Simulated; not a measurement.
A set of 12 reactions (redistribution), with CCSD(T)/CBS values in kJ/mol:

| reaction | ΔE |
| --- | --- |
| `CB(Cl)N([SiH3])[SiH3]` + `[CH3][Zn-]1[O]C(C(F)(F)F)=CC(C(F)(F)F)=[O+]1` → `C[B-]1(Cl)OC(C(F)(F)F)=CC(C(F)(F)F)=[O+]1` + `[CH3][Zn][N]([SiH3])[SiH3]` | 62.3 |
| `[CH3][SnH2][SeH]` + `O=[C](S)[GaH2]` → `O=C(S)[SeH]` + `[CH3][SnH2][GaH2]` | 46.5 |
| `N[SiH]([SiH3])Cl` + `C[S][Al]([Cl])[Cl]` → `CS[SiH](N)[SiH3]` + `[Cl][Al]([Cl])[Cl]` | -4.5 |
| `C[S][Sn][OH]` + `[CH3][AlH][GeH3]` → `[CH3][Sn][OH]` + `C[S][AlH][GeH3]` | 7.5 |
| `C[Si@@H](O)[Si@H](O)Cl` + `[CH3][In]([F])[Cl]` → `O[Si@@H](Cl)[Si@@H](O)Cl` + `[CH3][In]([CH3])[F]` | 23.6 |
| `CN[SiH](F)OC` + `N=[C]1[AlH][CH]1F` → `CN[Si](F)(F)OC` + `N=[C]1[CH2][AlH]1` | -258.2 |
| `[OH][Ti]([OH])([OH])[Cl]` + `[Cl][Ge]([Cl])([Cl])[Br]` → `[OH][Ti]([OH])([OH])[Br]` + `[Cl][Ge]([Cl])([Cl])[Cl]` | 4.3 |
| `[NH2][Ti]([NH2])([NH2])[NH2]` + `CS[SiH](Cl)Cl` → `[NH2][Ti]([NH2])([NH2])[Cl]` + `CS[SiH](N)Cl` | -74.7 |
| `[Cl][In]([Cl])[Cl]` + `C[SiH](F)[SeH]` → `[Cl][InH][Cl]` + `C[Si](F)(Cl)[SeH]` | -6.0 |
| `C[S][Ge][Cl]` + `[CH3][In]([SH])[SH]` → `C[S][Ge][SH]` + `[CH3][In]([SH])[Cl]` | -10.0 |
| `[OH][Ti]([OH])([OH])[Cl]` + `[NH2][SnH2][NH2]` → `[NH2][Ti]([OH])([OH])[Cl]` + `[NH2][SnH2][OH]` | 25.4 |
| `C[Si@@H](O)[Si@H](O)Cl` + `[BH2][SnH2][CH3]` → `C[SiH](O)[SiH2]O` + `[BH2][SnH2][CH2]Cl` | 171.5 |

Isolated molecules relaxed with PBE0-D4/def2-TZVP; ΔE leaves out vibrations. CCSD(T)/CBS is the MP2 limit (def2-TZVPP, def2-QZVPP) plus CCSD(T) − MP2 in def2-TZVPP, frozen cores. This one scheme is used for every species. Functionals use def2-TZVPP. B3LYP here is the variant with VWN-RPA as its local correlation; programs differ in this. def2 core potentials past Kr. For Br, Ga, Ge, In, Se, Sn, Ti outer-core shells are correlated without core-valence functions, which leaves a few kJ/mol of doubt a bond. Scalar relativity is left out up to krypton. Each species was taken in one conformer, which may not be the lowest. Close contacts that the SMILES don't draw, and that count in the energies: Cl···B 2.10 Å in `[BH2][SnH2][CH2]Cl`.

Question: Give the mean, mean absolute and largest difference (level minus CCSD(T)/CBS, kJ/mol) for: PBE-D4, r2SCAN-D4, PBE0-D4, B3LYP-D4, ωB97X-V, B2PLYP, PBE, r2SCAN, B3LYP, SCS-MP2/def2-TZVPP, CCSD/def2-TZVPP, HF/def2-QZVPP, SCS-MP2/def2-QZVPP, MP2/CBS(def2). (Best estimate.)

Answer: The calculation gave: 
| level | mean | mean absolute | largest |
| --- | --- | --- | --- |
| PBE-D4 | 0.0 | 9.1 | 32.6 |
| r2SCAN-D4 | -0.5 | 5.0 | 11.8 |
| PBE0-D4 | -0.1 | 5.3 | 16.3 |
| B3LYP-D4 | 2.1 | 4.5 | 14.8 |
| ωB97X-V | 1.0 | 3.0 | 10.9 |
| B2PLYP | 1.0 | 3.4 | -6.8 |
| PBE | 0.7 | 8.7 | 32.6 |
| r2SCAN | -0.3 | 5.0 | 11.7 |
| B3LYP | 3.3 | 5.3 | 14.8 |
| SCS-MP2/def2-TZVPP | -1.0 | 3.2 | -7.5 |
| CCSD/def2-TZVPP | 0.4 | 2.8 | 11.1 |
| HF/def2-QZVPP | 8.6 | 13.5 | 53.1 |
| SCS-MP2/def2-QZVPP | -0.5 | 2.2 | 6.3 |
| MP2/CBS(def2) | -2.3 | 2.8 | -8.8 |

The largest T1 diagnostic in the set is 0.025, for `[NH2][Ti]([NH2])([NH2])[Cl]` (customary mark 0.02).

CCSD(T)/CBS is a level of theory with its own doubt, and the functionals carry their triple-zeta basis error, so these figures describe this set and don't rank the functionals.

Wall-clock times of runs on species here (4 to 20 atoms): PBE-D4/def2-TZVPP single point (46 runs), 0.5 to 15 s each on 2 to 11 threads, plus one NVIDIA H100 GPU for 10 of the runs; r2SCAN-D4/def2-TZVPP single point (46 runs), 0.85 to 21 s each on 2 to 11 threads, plus one NVIDIA H100 GPU for 10 of the runs; wB97X-V/def2-TZVPP single point (46 runs), 1.3 to 35 s each on 2 to 11 threads, plus one NVIDIA H100 GPU for 10 of the runs; MP2/def2-QZVPP single point (41 runs), 3.2 to 46 s each on 2 to 11 threads, plus one NVIDIA H100 GPU for 11 of the runs; PBE0-D4/def2-TZVP relaxation (46 runs), 2.1 s to 3.3 min each on 2 to 11 threads, plus one NVIDIA H100 GPU for 13 of the runs; PBE0-D4/def2-TZVP vibrational analysis (35 runs), 11 s to 8.4 min each on 2 to 8 threads, plus one NVIDIA H100 GPU for 4 of the runs. They ran on various AMD EPYC, Arm Neoverse and Intel Xeon processors (where recorded). Some hosts and some GPUs were shared with other jobs. The program was a development build.
